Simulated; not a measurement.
Results of a calculation; reference values are marked as such.
Initial-state core-level shifts of neutral berkelium when its valence configuration changes from [Rn] 5f9 7s2. Level of theory: scalar-relativistic Kohn-Sham, r2SCAN, spin-polarised, spherical densities, finite nucleus; open shells are filled with parallel spins first (spin-orbit coupling, left out, can overturn this in heavy ions); meta-GGA in the generalised Kohn-Sham scheme; Fermi nuclear charge, rms radius 5.82 fm (estimated from 0.836 A^(1/3) + 0.57 fm) (a radial shooting solver on a logarithmic mesh with Libxc functionals). Shifts are changes of the shell-averaged eigenvalues in eV (positive: less bound); the change of the density at the nucleus, which sets a Mossbauer isomer shift, is in e/bohr^3, on a base of 1.054e+07.

| valence | 3s | 3p | 4p | 4d | density at nucleus |
|---|---|---|---|---|---|
| 5f8 6d1 7s2 | -5.183 | -5.185 | -5.163 | -5.163 | +176 |
| 5f9 6d0.5 7s1.5 | +0.314 | +0.313 | +0.316 | +0.317 | -100 |
| 5f9 6d2 | +0.761 | +0.761 | +0.770 | +0.772 | -377 |
| 5f8 6d0.5 7s1.5 7p1 | -7.204 | -7.205 | -7.186 | -7.187 | +98 |
| 5f7 6d2 7s2 | -10.641 | -10.644 | -10.572 | -10.571 | +360 |
| 5f8.5 7s2 7p0.5 | -3.841 | -3.841 | -3.837 | -3.838 | +114 |
| 5f9 7s1 7p1 | -1.346 | -1.346 | -1.348 | -1.347 | -179 |
| 5f9 6d1 7s1 | +0.666 | +0.666 | +0.671 | +0.673 | -183 |
| 5f8 7s2 7p1 | -7.906 | -7.907 | -7.889 | -7.890 | +241 |

Time and hardware: 10 timed runs behind this took 0.33 to 0.57 s of wall time each (median 0.34 s), on one thread (processor not recorded).
